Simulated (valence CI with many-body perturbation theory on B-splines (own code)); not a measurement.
E1 transitions of Cf XCIII

Method: configuration interaction combined with many-body perturbation theory (CI+MBPT): four valence electrons over a frozen Dirac-Fock core [He], radial functions for each j: 11 s, 11 p, 10 d, 8 f, 5 g, 2 h, with the one-electron correlation potential Σ1 (screened to all orders), the two-electron term Σ2, the three-electron term Σ3, Breit, model QED; selected single and double excitations, second order for the rest, scaled by the run's own slope (own B-spline code, finite nucleus).

The last digits are not significant, and no measured levels were compared; by estimate large intervals hold to a few tenths of a per cent, small ones and those within an open d or f shell to about a per cent. Among the levels kept, up to 990 cm⁻¹ of a level comes from second order outside the variational space, and about a tenth of that is noise between levels of different J, which matters for small intervals.

Lines 101 to 150 of 583 in falling wavelength, among levels below 2249.0 Ry, chosen from the strongest by gf and those to the six lowest levels. Wavelengths and rates use the calculated energies. Electric multipoles are in the length gauge, E1 and E2 with the static RPA response of the core. Weak lines are less certain than strong ones. Lines between different terms over intervals too small for the method are left out, as are lines whose strength nearly cancels. The highest levels of a list are the least certain.

Levels are named by their leading jj configuration (3d3/2^4 stands for four electrons in 3d with j = 3/2), which in mixed levels can hold well under half, so a name can repeat and another be missing. Letters in brackets count levels of one name in rising energy.

| λ vac (nm) | Upper | Lower | A (s⁻¹) | log gf | Branch % |
| --- | --- | --- | --- | --- | --- |
| 0.7132 | (2s^2 2p3/2 3d3/2) J=3 | (2s^2 2p3/2 3p1/2) J=2 | 1.88e+13 | 0.00 | 0.4 |
| 0.7124 | (2s 2p1/2^2 3d3/2) J=2 | (2s 2p1/2^2 3p1/2) J=1 | 1.90e+13 | -0.14 | 2.1 |
| 0.7121 | (2s 2p1/2 2p3/2 3d3/2) J=3 [c] | (2s 2p1/2 2p3/2 3p1/2) J=2 [c] | 1.79e+13 | -0.02 | 3.5 |
| 0.7117 | (2s 2p1/2^2 3p3/2) J=1 | (2s 2p1/2^2 3s) J=0 | 1.82e+13 | -0.38 | 1.4 |
| 0.7108 | (2s 2p1/2 2p3/2 3d3/2) J=1 [a] | (2s 2p1/2 2p3/2 3p1/2) J=2 [a] | 3.10e+12 | -1.15 | 0.2 |
| 0.7107 | (2s 2p1/2 2p3/2 3d3/2) J=2 [c] | (2s 2p1/2 2p3/2 3p1/2) J=2 [c] | 4.31e+12 | -0.79 | 0.4 |
| 0.7105 | (2s 2p1/2 2p3/2 3d3/2) J=2 [c] | (2s 2p1/2 2p3/2 3p1/2) J=1 [b] | 1.42e+13 | -0.27 | 1.4 |
| 0.7101 | (2s^2 2p3/2 3d3/2) J=1 | (2s^2 2p3/2 3p1/2) J=1 | 1.56e+13 | -0.45 | 0.2 |
| 0.7100 | (2s 2p1/2 2p3/2 3p3/2) J=1 [a] | (2s 2p1/2 2p3/2 3s) J=1 [a] | 2.14e+13 | -0.31 | 2.5 |
| 0.7100 | (2s^2 2p3/2 3d3/2) J=1 | (2s^2 2p3/2 3p1/2) J=2 | 3.27e+12 | -1.13 | 0.0 |
| 0.7096 | (2s 2p1/2 2p3/2 3d3/2) J=3 [a] | (2s 2p1/2 2p3/2 3p1/2) J=2 [a] | 1.70e+13 | -0.05 | 1.0 |
| 0.7096 | (2s^2 2p1/2 3d3/2) J=2 | (2s^2 2p1/2 3p1/2) J=1 | 1.92e+13 | -0.14 | 2.2 |
| 0.7095 | (2s 2p1/2 2p3/2 3d3/2) J=2 [a] | (2s 2p1/2 2p3/2 3p1/2) J=1 [a] | 9.53e+12 | -0.44 | 0.5 |
| 0.7090 | (2p1/2^2 2p3/2 3d3/2) J=1 | (2p1/2^2 2p3/2 3p1/2) J=1 | 1.62e+13 | -0.44 | 1.0 |
| 0.7087 | (2p1/2^2 2p3/2 3d3/2) J=1 | (2p1/2^2 2p3/2 3p1/2) J=2 | 3.37e+12 | -1.12 | 0.2 |
| 0.7084 | (2p1/2^2 2p3/2 3p3/2) J=3 | (2p1/2^2 2p3/2 3s) J=2 | 2.12e+13 | 0.05 | 1.3 |
| 0.7083 | (2p1/2^2 2p3/2 3p3/2) J=1 | (2p1/2^2 2p3/2 3s) J=1 | 2.04e+13 | -0.34 | 1.4 |
| 0.7076 | (2s 2p1/2 2p3/2 3d3/2) J=4 | (2s 2p1/2 2p3/2 3p1/2) J=3 | 1.93e+13 | 0.12 | 7.1 |
| 0.7067 | (2s^2 2p3/2 3d5/2) J=2 | (2s 2p1/2 2p3/2 3s) J=1 [c] | 9.68e+12 | -0.44 | 0.4 |
| 0.7065 | (2s 2p1/2 2p3/2 3p3/2) J=3 [c] | (2s 2p1/2 2p3/2 3s) J=2 [c] | 2.25e+13 | 0.07 | 1.4 |
| 0.7064 | (2s 2p1/2 2p3/2 3d3/2) J=1 [a] | (2s 2p1/2 2p3/2 3p1/2) J=1 [a] | 1.63e+13 | -0.44 | 1.1 |
| 0.7060 | (2s 2p1/2 2p3/2 3p3/2) J=2 [b] | (2s 2p1/2 2p3/2 3s) J=2 [b] | 1.64e+13 | -0.21 | 2.0 |
| 0.7055 | (2s^2 2p3/2 3d3/2) J=0 | (2s^2 2p3/2 3p1/2) J=1 | 1.93e+13 | -0.84 | 0.4 |
| 0.7051 | (2s 2p1/2 2p3/2 3d3/2) J=1 [c] | (2s 2p1/2 2p3/2 3p1/2) J=0 | 1.31e+13 | -0.53 | 0.6 |
| 0.7049 | (2s 2p1/2 2p3/2 3d3/2) J=1 [c] | (2s 2p1/2 2p3/2 3p1/2) J=1 [b] | 4.32e+12 | -1.02 | 0.2 |
| 0.7045 | (2p1/2^2 2p3/2 3d3/2) J=0 | (2p1/2^2 2p3/2 3p1/2) J=1 | 1.99e+13 | -0.83 | 6.3 |
| 0.7045 | (2s^2 2p3/2 3p3/2) J=1 | (2s^2 2p3/2 3s) J=1 | 2.34e+13 | -0.28 | 37.2 |
| 0.7045 | (2s 2p1/2 2p3/2 3p3/2) J=2 [c] | (2s 2p1/2 2p3/2 3s) J=1 [c] | 1.36e+13 | -0.30 | 0.8 |
| 0.7041 | (2s 2p1/2 2p3/2 3p3/2) J=2 [c] | (2s 2p1/2 2p3/2 3s) J=2 [c] | 5.10e+12 | -0.72 | 0.3 |
| 0.7037 | (2s 2p1/2 2p3/2 3d3/2) J=0 [a] | (2s 2p1/2 2p3/2 3p1/2) J=1 [a] | 2.01e+13 | -0.83 | 4.4 |
| 0.7037 | (2s 2p1/2 2p3/2 3d3/2) J=3 [b] | (2s 2p1/2 2p3/2 3p1/2) J=3 | 9.30e+12 | -0.32 | 0.2 |
| 0.7026 | (2p1/2^2 2p3/2 3p3/2) J=1 | (2p1/2^2 2p3/2 3s) J=2 | 4.32e+12 | -1.02 | 0.3 |
| 0.7014 | (2s 2p1/2 2p3/2 3p3/2) J=2 [a] | (2s 2p1/2 2p3/2 3s) J=1 [a] | 1.18e+13 | -0.36 | 1.4 |
| 0.7007 | (2s 2p1/2 2p3/2 3d3/2) J=2 [d] | (2s 2p1/2 2p3/2 3p1/2) J=2 [c] | 5.00e+12 | -0.73 | 0.1 |
| 0.7002 | (2s 2p1/2^2 4d3/2) J=2 | (2p1/2^2 2p3/2 3s) J=1 | 3.02e+12 | -0.95 | 0.1 |
| 0.6997 | (2s^2 2p3/2 3p3/2) J=3 | (2s^2 2p3/2 3s) J=2 | 2.89e+13 | 0.17 | 47.2 |
| 0.6995 | (2s 2p1/2 2p3/2 3d3/2) J=2 [b] | (2s 2p1/2 2p3/2 3p1/2) J=3 | 4.70e+12 | -0.76 | 0.1 |
| 0.6994 | (2s 2p1/2 2p3/2 3p3/2) J=4 | (2s 2p1/2 2p3/2 3s) J=3 | 2.85e+13 | 0.27 | 65.5 |
| 0.6994 | (2s 2p1/2 2p3/2 3p3/2) J=3 [b] | (2s 2p1/2 2p3/2 3s) J=2 [b] | 1.11e+13 | -0.25 | 1.4 |
| 0.6990 | (2s^2 2p3/2 3p3/2) J=1 | (2s^2 2p3/2 3s) J=2 | 4.93e+12 | -0.97 | 7.8 |
| 0.6985 | (2s 2p1/2 2p3/2 3p3/2) J=3 [a] | (2s 2p1/2 2p3/2 3s) J=2 [a] | 2.86e+13 | 0.17 | 26.4 |
| 0.6981 | (2s^2 2p1/2 3d3/2) J=1 | (2s^2 2p1/2 3p1/2) J=1 | 7.04e+12 | -0.81 | 0.1 |
| 0.6976 | (2s 2p1/2 2p3/2 3d3/2) J=1 [d] | (2s 2p1/2 2p3/2 3p1/2) J=2 [c] | 3.27e+12 | -1.14 | 0.0 |
| 0.6974 | (2s 2p1/2 2p3/2 3d3/2) J=1 [d] | (2s 2p1/2 2p3/2 3p1/2) J=1 [b] | 5.87e+12 | -0.89 | 0.1 |
| 0.6974 | (2s 2p1/2 2p3/2 3d5/2) J=2 [c] | (2p1/2^2 2p3/2 3s) J=1 | 2.53e+12 | -1.04 | 0.1 |
| 0.6971 | (2s 2p1/2 2p3/2 3p3/2) J=1 [b] | (2s 2p1/2 2p3/2 3s) J=2 [b] | 2.29e+13 | -0.30 | 1.6 |
| 0.6949 | (2s^2 2p3/2 3d5/2) J=3 | (2s 2p1/2 2p3/2 3s) J=2 [c] | 2.43e+12 | -0.91 | 0.0 |
| 0.6947 | (2s 2p1/2 2p3/2 3p3/2) J=1 [c] | (2s 2p1/2 2p3/2 3s) J=1 [c] | 4.93e+12 | -0.97 | 0.2 |
| 0.6947 | (2s 2p1/2^2 4d3/2) J=2 | (2p1/2^2 2p3/2 3s) J=2 | 3.21e+12 | -0.94 | 0.1 |
| 0.6943 | (2s 2p1/2 2p3/2 3d5/2) J=3 [c] | (2p1/2^2 2p3/2 3s) J=2 | 6.19e+12 | -0.50 | 0.5 |

How does gf follow from A for the line at 0.7065 nm?

gf = 1.4992 × (2J+1)_upper × A / σ², with σ = 14154722 cm⁻¹ and 2J+1 = 7: gf = 1.18.

Time and hardware: the calculation behind this took 94 s (wall time) on one thread of Arm Neoverse V1. The host was shared with other jobs.
